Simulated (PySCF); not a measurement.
# Assignment exercise: C8H16

Bonds (- single, = double, # triple, : aromatic): C1-C2, C2-C3, C3-C4, C4-C5, C5-C6, C6-C7, C6-C8, C8-C2. C1 carries H9, H10, H11; C2 carries H12; C3 carries H13, H14; C4 carries H15, H16; C5 carries H17, H18; C6 carries H19; C7 carries H20, H21, H22; C8 carries H23, H24. Stereochemistry as in C[C@@H]1CCC[C@H](C)C1. H14, H15, H17, H24 are cis to C1 on the ring; H13, H16, H18, H23 are trans to C1 on the ring.

All values are calculated (PySCF 2.14.0 with density-fitted response routines): GFN2-xTB structure, σ from GIAO-PBE0/pcSseg-1. No solvent, a single conformation, relativity neglected, one averaged value for each set of equivalent atoms.

References, each an isolated molecule treated in the same way: $^{13}$C, $^{1}$H vs TMS.

(1) Assign these signals to the numbered atoms. $^{13}$C{$^{1}$H} NMR (computed): δ 47.4 (CH2), 38.6 (CH2), 36.8 (CH), 30.6 (CH2), 25.5 (CH3).

(2) Assign these signals to the numbered atoms. $^{1}$H NMR (300 MHz, computed): δ 1.82 (m, 1H), 1.66 (m, 2H), 1.63 (m, 1H), 1.30 (m, 1H), 1.21 (m, 2H), 0.96 (d, 6H), 0.71 (m, 2H), 0.44 (m, 1H).

Answers

(1) 
```tsv
δ (ppm)	atoms	environment	reason
47.4	C8	sp3 CH2 in a ring	saturated and bonded to C and H only
38.6	C3/C5	sp3 CH2 in a ring	–
36.8	C2/C6	sp3 CH in a ring	a saturated carbon with 3 carbon neighbours and no heteroatom attached
30.6	C4	sp3 CH2 in a ring	a saturated carbon with 2 carbon neighbours and no heteroatom attached
25.5	C1/C7	methyl carbon	saturated and bonded to C and H only
```

C3/C5 and C2/C6 lie closer than the usual error of such a calculation, so a measured spectrum could show them in the other order.

(2) 
1.82 → H15, hydrogen on an sp3 CH2 in a ring: far from electronegative atoms and π systems
1.66 → H13/H18, hydrogen on an sp3 CH2 in a ring
1.63 → H23, hydrogen on an sp3 CH2 in a ring
1.30 → H16, hydrogen on an sp3 CH2 in a ring
1.21 → H12/H19, hydrogen on an sp3 CH in a ring: far from electronegative atoms and π systems
0.96 → H9/H10/H11/H20/H21/H22, hydrogen on a methyl carbon: far from electronegative atoms and π systems
0.71 → H14/H17, hydrogen on an sp3 CH2 in a ring: far from electronegative atoms and π systems
0.44 → H24, hydrogen on an sp3 CH2 in a ring

H13/H18 and H23; H16 and H12/H19 lie closer than the usual error of such a calculation, so a measured spectrum could show them in the other order.

Shifts are as computed. Against solution values, carbons near 30 ppm lie about +3 ppm off and those near 130 ppm about +5 ppm. Of 1211 compounds with measured shifts, 218 miss one by over three times the rms of a fit or turn the order of signals round; such compounds aren't used in these exercises. Multiplicities follow the n + 1 count of equivalent neighbours, as no J values were calculated; m marks all less simple cases, F and P coupling included.

Run time: the PBE0/pcSseg-1 NMR shielding run behind this (24 atoms in its input) needed 76 s on one thread (processor not recorded).
